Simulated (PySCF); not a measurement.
Problem. Give a PBE0-D3(BJ)/def2-SVP geometry of `CC[BH2-][AsH3+]`.

Solution. 
Z-matrix in Å and degrees, rows numbered from 1:
```
C 
C   1  1.5245
B   2  1.6087  1  116.09
As  3  2.0920  2  110.37  1   -62.00
H   1  1.1022  2  111.26  3   -53.66
H   1  1.1023  2  112.84  3  -174.57
H   1  1.1053  2  111.88  3    65.42
H   2  1.1056  1  109.09  3   118.53
H   2  1.1054  1  109.82  3  -127.35
H   3  1.2257  2  116.82  1  -173.24
H   3  1.2270  2  116.51  1    49.96
H   4  1.5128  3  119.96  2   -55.48
H   4  1.5121  3  122.05  2    68.21
H   4  1.5082  3  115.08  2  -172.94
```

Of the pairs four or more bonds apart, As4···H7 is among the closest relative to their van der Waals radii: 3.09 Å, 101 % of the sum of Bondi's values. As4 (arsenic bonded to B and 3 H) is distorted tetrahedral (angles from 98.2° to 122.1°). B3 (four-coordinate boron) is distorted tetrahedral (angles from 98.4° to 116.8°).

Computed with PBE0-D3(BJ)/def2-SVP geometry optimisation, gas phase (PySCF 2.14.0).

Point group: C1 (no symmetry element, even within 0.4 Å). Not checked by PBE0-D3(BJ)/def2-SVP frequencies. One conformer, not necessarily the lowest (C1–C2–B3–As4 -62°).

The PBE0-D3(BJ)/def2-SVP geometry optimisation behind this (14 atoms in its input) took 63 s (wall time) on one thread of Arm Neoverse V1, with a peak memory of 0.52 GiB. The host was shared with other jobs, which can slow a run.
